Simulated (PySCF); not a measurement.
# Si(vinyl)2(NHEt)2 in a uniform electric field

Compound: Si(vinyl)2(NHEt)2, C8H18N2Si.
Structure used (PBE0-D3(BJ)/def2-SVP), in Å, numbered top down from 1:
```xyz
29
C8H18N2Si angstrom
Si     0.0560    0.0027    0.0359
C      0.0993   -0.0634    1.9140
C     -0.9194    0.3213    2.6932
H      0.9883   -0.4817    2.4073
H     -1.8331    0.7448    2.2592
H     -0.8949    0.2337    3.7858
C      1.8375    0.0762   -0.5564
C      2.2337   -0.3370   -1.7669
H      2.5967    0.5199    0.1037
H      1.5226   -0.7864   -2.4704
H      3.2700   -0.2474   -2.1127
N     -0.9683    1.3342   -0.4092
C     -0.8394    2.6951    0.0678
C      0.1710    3.5394   -0.6977
H     -1.2866    1.2912   -1.3740
H     -1.8272    3.1916    0.0394
H     -0.5570    2.6611    1.1325
H      1.1771    3.0949   -0.6421
H      0.2228    4.5648   -0.2976
H     -0.0987    3.6093   -1.7642
N     -0.6967   -1.3391   -0.7717
C     -0.2050   -2.7003   -0.7915
C     -0.6186   -3.5391    0.4102
H     -1.7126   -1.2945   -0.7605
H     -0.5394   -3.2014   -1.7193
H      0.8949   -2.6673   -0.8551
H     -0.2450   -3.0968    1.3469
H     -0.2309   -4.5676    0.3338
H     -1.7164   -3.6004    0.4901
```

Level: CAM-B3LYP/def2-SVPD (PySCF); nuclei fixed, core orbitals frozen in the response. Permanent dipole (-0.205, 0.007, -0.136) D (1 au = 2.5417 D). Static polarisability (au):

```
x   128.72  -4.49 -16.68
y    -4.49 144.40   6.41
z   -16.68   6.41 140.25
```

Only the terms in μ and α are kept: μ(F) = μ + αF and ΔE = −μ·F − ½ F·αF.

Task: What do fields of 0.411 V/Å (0.008 au) along the six axis directions do?

Result: 
| field along | induced x (D) | induced y (D) | induced z (D) | total size (D) | −μ·F (kJ/mol) | −½F·αF (kJ/mol) |
| --- | --- | --- | --- | --- | --- | --- |
| +x | 2.617 | -0.091 | -0.339 | 2.460 | +1.694 | -10.815 |
| −x | -2.617 | 0.091 | 0.339 | 2.831 | -1.694 | -10.815 |
| +y | -0.091 | 2.936 | 0.130 | 2.958 | -0.058 | -12.132 |
| −y | 0.091 | -2.936 | -0.130 | 2.944 | +0.058 | -12.132 |
| +z | -0.339 | 0.130 | 2.852 | 2.773 | +1.124 | -11.783 |
| −z | 0.339 | -0.130 | -2.852 | 2.993 | -1.124 | -11.783 |

Task: For the field (0.0024, 0.0000, -0.0064) au, what is the induced dipole, and what angle does it make with the field?

Result: αF = (1.057, -0.132, -2.383) D, at 4.4° to the field. The polarisability along this direction, F·αF/F², is 149.80 au, against a mean of 137.79 au.

Task: Which field along μ doubles the dipole in that direction (linear response)?

Result: The polarisability along the dipole is 116.91 au, so F = 0.0968 au / 116.91 au = 0.0008 au = 0.04 V/Å; higher-order terms are ignored.

Task: What field makes μF equal to kT at 200 K?

Result: kT = 0.6334 × 10⁻³ Eh, so F = 0.00654 au = 33.6 MV/cm.

Task: Induction energy −ᾱe²/2R⁴ of a unit charge at 7 Å, the molecule taken as a point?

Result: R = 13.23 bohr, so the energy is −137.8/(2 × 13.23⁴) Eh = -5.91 kJ/mol. The charge–dipole term at its most favourable orientation, −μe/R², is -1.45 kJ/mol.

Isolated species at its PBE0-D3(BJ)/def2-SVP geometry (one conformer only).

These values come from a run that also computed excited states. Hardware: an Intel Xeon at 2.60 GHz with 2 threads, shared host with 128 logical CPUs at a one-minute load of 13. Cost: 2.1 min wall, 4.7 min CPU (with the writing of density and orbital grids), 2.7 GiB resident at most.
